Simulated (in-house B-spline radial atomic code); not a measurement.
**Np⁵⁺: [Rn] 5f2**

All numbers are computed (Dirac-Kohn-Sham HSE06, spherical fractional occupations; Fermi nucleus of rms radius 5.74355 fm) with an all-electron radial atomic-structure program (B-spline basis), not measured.

Effective charges: Z_r = [3n² - l(l+1)]/(2<r>) from the radius, Z_e = n√(-2ε) from the energy, and Slater's rules. Values are occupation-weighted means over j. An effective charge above Z reflects the relativistic contraction of the inner shells.

| shell | electrons | ε (eV) | <r> (bohr) | Z_r | Z_e | Slater |
| --- | --- | --- | --- | --- | --- | --- |
| 1s | 2 | -118990 | 0.01344 | 111.59 | 93.52 | 92.70 |
| 2s | 2 | -22411 | 0.05561 | 107.89 | 81.17 | 88.85 |
| 2p | 6 | -18938 | 0.05186 | 96.41 | 74.62 | 88.85 |
| 3s | 2 | -5743.8 | 0.1448 | 93.23 | 61.64 | 81.75 |
| 3p | 6 | -4761 | 0.1483 | 84.27 | 56.12 | 81.75 |
| 3d | 10 | -3764.3 | 0.1365 | 76.92 | 49.90 | 71.85 |
| 4s | 2 | -1528.7 | 0.3145 | 76.32 | 42.40 | 65.25 |
| 4p | 6 | -1201.2 | 0.3368 | 68.30 | 37.59 | 65.25 |
| 4d | 10 | -830.66 | 0.3518 | 59.69 | 31.25 | 53.85 |
| 4f | 14 | -462 | 0.3476 | 51.79 | 23.31 | 42.45 |
| 5s | 2 | -390.01 | 0.6539 | 57.35 | 26.77 | 35.35 |
| 5p | 6 | -285.78 | 0.7298 | 50.01 | 22.92 | 35.35 |
| 5d | 10 | -164.15 | 0.8556 | 40.32 | 17.37 | 21.85 |
| 6s | 2 | -104.18 | 1.394 | 38.73 | 16.60 | 13.55 |
| 6p | 6 | -75.615 | 1.636 | 32.39 | 14.14 | 13.55 |
| 5f | 2 | -55.259 | 1.232 | 25.57 | 10.08 | 14.65 |

The least bound orbital is 5f7/2 at -54.77 eV, while the most diffuse is 6p3/2 (<r> = 1.695 bohr against 1.242 bohr): energy order and size order differ.

Spin-orbit splittings of the orbital energies (j = l + 1/2 above j = l - 1/2 when positive): 2p 4039 eV, 3p 935.7 eV, 3d 188.4 eV, 4p 246.1 eV, 4d 45.21 eV, 4f 11.86 eV, 5p 59.18 eV, 5d 8.981 eV, 6p 11.69 eV, 5f 1.139 eV.

For the 1s electron the small component carries 13.1 % of the norm, the zero-frequency Breit interaction raises the level by 531 eV, self-energy by 366.1 eV, and vacuum polarisation lowers it by 92.8 eV.

Caution: exact exchange at fractional occupations of open shells leaves self-interaction of up to several eV.

Run time: the run behind this took 7.3 s of wall time on one thread (processor not recorded).
